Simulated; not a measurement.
Correlation energies of C13H17FTi, SMILES `C[C@@]12[C@H]3[C@H]4[C@H]5[C@@H]1[Ti]45321678([CH3])([F])[C@@H]2[C@H]1[C@H]6[C@@]7(C)[C@@H]28` by basis set

```csv
atom,x (Å),y (Å),z (Å)
C1,3.005,0.920,-1.268
C2,1.881,1.449,-0.450
C3,1.699,1.279,0.938
C4,0.513,1.952,1.325
C5,-0.065,2.492,0.168
C6,0.774,2.171,-0.925
Ti7,-0.120,0.119,-0.033
C8,-1.891,0.730,-1.100
F9,0.606,-0.744,-1.465
C10,-1.267,-0.480,1.957
C11,0.043,-0.986,2.068
C12,0.213,-1.968,1.076
C13,-0.997,-2.101,0.358
C14,-1.246,-3.021,-0.784
C15,-1.904,-1.173,0.906
H16,3.652,1.735,-1.603
H17,2.628,0.396,-2.148
H18,3.615,0.221,-0.694
H19,2.381,0.758,1.594
H20,0.121,2.023,2.327
H21,-0.992,3.042,0.115
H22,0.577,2.403,-1.961
H23,-1.609,1.422,-1.895
H24,-2.318,-0.165,-1.559
H25,-2.659,1.203,-0.483
H26,-1.710,0.295,2.564
H27,0.790,-0.665,2.777
H28,1.128,-2.502,0.863
H29,-2.188,-2.784,-1.281
H30,-0.444,-2.945,-1.521
H31,-1.300,-4.058,-0.442
H32,-2.918,-1.020,0.575
```

Charge 0, multiplicity 1. Correlated methods include outer-core shells of Ti, which these sets cover unevenly. Scalar relativity is left out up to krypton. The geometry is a stationary point of PBE0-D4/def2-TZVP. Frozen core, restricted reference.

```csv
basis,HF (Eh),MP2 corr.
def2-SVP,-1449.51765,-2.34811
def2-TZVPP,-1450.30321,-2.91420
def2-QZVPP,-1450.34315,-3.10607
```

(1) Estimate the CCSD correlation energy and the (T) correction in each basis where they were run (hartree).

Answers

(1) 
```
     basis  CCSD corr.       (T)
  def2-SVP    -2.40404  -0.11709
def2-TZVPP    -2.92864  -0.16546
```

Wall-clock times of runs on this molecule (32 atoms): PBE0-D4/def2-SVP single point, 2.6 s; PBE0-D4/def2-TZVPP single point, 4.6 s; PBE0-D4/def2-QZVPP single point, 9.1 s; MP2/def2-QZVPP single point, 31 s; PBE0-D4/def2-TZVP relaxation, 66 s. They ran on one NVIDIA H100 GPU, with 11 threads of AMD EPYC 7R13. The hosts were shared with other jobs. The program was a development build.
